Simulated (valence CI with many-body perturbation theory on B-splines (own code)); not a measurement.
Results of a calculation; reference values are marked as such.
## A CI+MBPT run for Ds XXXIX

Method: configuration interaction combined with many-body perturbation theory (CI+MBPT): four valence electrons over a frozen Dirac-Fock core [Xe] 4f14, radial functions for each j: 3 s, 3 p, 2 d, 2 f, with the one-electron correlation potential Σ1 (screened to all orders), the two-electron term Σ2, the three-electron term Σ3, Breit, model QED; selected single and double excitations, second order for the rest, scaled by the run's own slope (own B-spline code, finite nucleus).

Command, and the settings that its task file holds:

```sh
python run_cv.py task.json out
```

```
atom Ds  Z=110  mass_number=282  rms_radius_fm=6.0522
core [Xe] 4f14
valence 5d4
avg = 1
basis = S
breit = 1
cap = 10000
capref = 1200
cscale = 1
de = 0.0
dress = 0
eps = 2e-08
extrap = 1
h = 0.27
hh = 1
l2 = 3
lcore = 6
maxit = 60
n2 = 5
natural = 1
nlev = 20
nno = [0, 0, 0, 0, 0]
nroot = 26
nsp = [3, 3, 2, 2, 0]
pt2 = 1
qed = 1
rpa = 1
s1 = 1
s2 = 1
s3 = 1
screen = 1
tol = 2e-05
whole = 1
```

It took 57 s on 1 thread of Arm Neoverse N1, with other jobs on the host.

Log. The first blocks belong to the next ion, which gives the ionisation energy. Fields: 2J, parity (1 odd), roots, reference size, generating configurations, candidates as configurations/state functions, variational space P, stored matrix elements, Davidson steps; e2 is the range of second-order energies in hartree. The first line gives the box (bohr), its intervals, the orbitals and the steps of their self-consistent field. Window is the range of levels sought, series limit the energy at which the first omitted orbital would enter, core excitation an estimate of the first excitation out of the core, left out the lowest levels not solved, and shifts from estimates the range by which levels moved from their first estimate, all in cm⁻¹.

```
rmax 4.8 intervals 58 orbitals 17 references ['5d4', '5d3 5f', '5d3 6s', '5d3 6p', '5d2 5f2'] scf 4 t 2.3
2J=3 par=0 roots 2 ref 38 generators 3 cand 134/295 P 111/237 nnz 0 it 0
2J=3 par=0 roots 2 ref 38 generators 8 cand 179/368 P 142/305 nnz 0 it 0
   second order: generators 10 cand 188/381 e2 -0.00000 -0.00000
reference levels 845, estimated 33, window 850639 1/cm; series limit 6394860, core excitation 1271545
2J=0 par=0 roots 4 ref 28 generators 8 cand 390/738 P 223/393 nnz 0 it 0
2J=0 par=0 roots 4 ref 28 generators 10 cand 349/658 P 278/510 nnz 0 it 0
   second order: generators 11 cand 294/541 e2 -0.00000 -0.00000
2J=2 par=0 roots 4 ref 51 generators 6 cand 388/1962 P 187/769 nnz 0 it 0
2J=2 par=0 roots 4 ref 51 generators 10 cand 400/1939 P 230/986 nnz 0 it 0
   second order: generators 10 cand 357/1722 e2 -0.00000 -0.00000
2J=8 par=0 roots 6 ref 91 generators 7 cand 438/3293 P 198/1074 nnz 0 it 0
2J=8 par=0 roots 6 ref 91 generators 11 cand 400/3072 P 237/1355 nnz 0 it 4
   second order: generators 13 cand 361/2791 e2 -0.00001 -0.00000
2J=4 par=0 roots 7 ref 88 generators 8 cand 377/2819 P 222/1211 nnz 0 it 0
2J=4 par=0 roots 7 ref 88 generators 11 cand 392/2781 P 267/1563 nnz 0 it 6
   second order: generators 13 cand 447/2825 e2 -0.00001 -0.00000
2J=6 par=0 roots 5 ref 85 generators 6 cand 444/3458 P 181/1141 nnz 0 it 0
2J=6 par=0 roots 5 ref 85 generators 10 cand 403/3180 P 210/1318 nnz 0 it 4
   second order: generators 11 cand 374/3003 e2 -0.00001 -0.00000
2J=10 par=0 roots 2 ref 67 generators 2 cand 87/325 P 134/711 nnz 0 it 0
2J=10 par=0 roots 2 ref 67 generators 6 cand 420/2604 P 156/804 nnz 0 it 0
   second order: generators 8 cand 398/2511 e2 -0.00000 -0.00000
2J=12 par=0 roots 2 ref 55 generators 2 cand 46/127 P 134/504 nnz 0 it 0
2J=12 par=0 roots 2 ref 55 generators 6 cand 378/1896 P 152/561 nnz 0 it 0
   second order: generators 8 cand 360/1839 e2 -0.00000 -0.00000
left out: unestimated 1245974, estimated 931048, shifts from estimates -54 to 4
operators 7.2
```

The Davidson iterations converged. The settings are bad on purpose, so the numbers may not be properties of the ion.

The last digits are not significant, and no measured levels were compared; by estimate large intervals hold to a few tenths of a per cent, small ones and those within an open d or f shell to about a per cent. Only levels of the ground parity were solved; by the run's estimate the other parity begins above the list, which can be wrong where configurations are misplaced.

```yaml
Valence_energy: -211.144 hartree
Ionisation_energy: "1371.1 eV (NIST: 1369 ± 4 eV (theoretical))"
Reference_configurations_for_the_orbitals: 5d4, 5d3 5f, 5d3 6s, 5d3 6p, 5d2 5f2
Radial_orbitals: 17
Box_radius: 4.832 bohr
Largest_variational_space: 1563
Lowest_levels: (5d3/2^4) J=0 0, (5d3/2^3 5d5/2) J=1 263580, (5d3/2^3 5d5/2) J=4 298020, (5d3/2^3 5d5/2) J=2 305140, (5d3/2^3 5d5/2) J=3 312790, (5d3/2^2 5d5/2^2) J=2 [a] 549860, (5d3/2^2 5d5/2^2) J=0 [a] 550880, (5d3/2^2 5d5/2^2) J=4 [a] 561180, (5d3/2^2 5d5/2^2) J=3 [a] 563790, (5d3/2^2 5d5/2^2) J=5 576300, (5d3/2^2 5d5/2^2) J=6 586760, (5d3/2^2 5d5/2^2) J=1 587190, (5d3/2^2 5d5/2^2) J=3 [b] 594560, (5d3/2^2 5d5/2^2) J=4 [b] 599430 cm⁻¹
```

Levels are named by their leading jj configuration (3d3/2^4 stands for four electrons in 3d with j = 3/2), which in mixed levels can hold well under half, so a name can repeat and another be missing. Letters in brackets count levels of one name in rising energy.
